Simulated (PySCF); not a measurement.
C₂H₆Al₂F₄O₂, neutral, multiplicity 1. Atoms are numbered in the order given.

```xyz
16

Al     0.0000     0.0000     1.3774
Al     0.0000     0.0000    -1.3774
O     -0.4560     1.1171     0.0000
C     -0.4719     2.5530     0.0000
H      0.0511     2.9205     0.8948
H     -1.5120     2.9093     0.0000
H      0.0511     2.9205    -0.8948
F      1.2430     0.6884     2.2389
F     -1.2430    -0.6884     2.2389
O      0.4560    -1.1171     0.0000
C      0.4719    -2.5530     0.0000
H     -0.0511    -2.9205    -0.8948
H     -0.0511    -2.9205     0.8948
H      1.5120    -2.9093     0.0000
F      1.2430     0.6884    -2.2389
F     -1.2430    -0.6884    -2.2389
```

Coordinates come from a r2SCAN-D4/def2-SVP optimisation. The isomer is the one that the SMILES or the coordinates give; other isomers of the formula were not compared. One conformer was computed; it need not be the lowest.

All values below come from r2SCAN-D4/def2-SVP (PySCF).

Frequencies are harmonic and unscaled.

Computed harmonic wavenumbers and intensities:
```tsv
mode	ν (cm⁻¹)	IR (km/mol)	moving atoms (share of kinetic energy)
1	56	10.6	C 52 %, H 23 %, F 21 %
2	62	3.2	F 69 %, O 17 %
3	63	0.0	F 53 %, C 30 %, H 16 %
4	90	0.0	H 92 %
5	91	0.1	H 67 %, F 33 %
6	94	0.8	F 66 %, H 32 %
7	121	0.0	C 37 %, F 36 %, H 27 %
8	156	10.6	C 53 %, H 30 %, F 14 %
9	174	0.0	F 90 %
10	193	0.0	F 64 %, Al 31 %
11	198	61.8	F 56 %, O 18 %, C 12 %, Al 11 %
12	246	63.1	F 68 %, Al 19 %, O 10 %
13	264	0.0	O 71 %, F 15 %
14	337	0.0	Al 70 %, F 13 %, O 9 %
15	357	45.1	O 56 %, F 27 %, Al 11 %
16	366	0.0	Al 32 %, F 29 %, O 19 %, C 17 %
17	500	0.0	C 28 %, F 26 %, O 24 %, Al 16 %
18	562	0.0	O 77 %, Al 15 %
19	584	239.4	Al 60 %, C 18 %, O 15 %
20	625	71.0	O 55 %, F 34 %
21	814	392.9	F 46 %, Al 44 %, O 9 %
22	833	0.0	F 51 %, Al 47 %
23	933	0.0	Al 52 %, F 48 %
24	945	242.4	Al 54 %, F 45 %
25	1081	610.4	O 53 %, C 43 %
26	1137	0.0	O 60 %, C 36 %
27	1175	4.7	H 77 %, C 18 %
28	1176	0.0	H 75 %, C 18 %
29	1203	0.0	H 74 %, C 19 %
30	1204	10.0	H 73 %, C 19 %
31	1462	0.6	H 89 %, C 8 %
32	1465	0.0	H 89 %, C 9 %
33	1473	0.0	H 97 %
34	1474	19.9	H 97 %
35	1479	15.4	H 96 %
36	1480	0.0	H 96 %
37	3044	71.8	H 98 %
38	3045	0.0	H 98 %
39	3161	0.0	H 90 %, C 10 %
40	3161	10.2	H 90 %, C 10 %
41	3163	0.0	H 90 %, C 10 %
42	3163	17.8	H 90 %, C 10 %
```
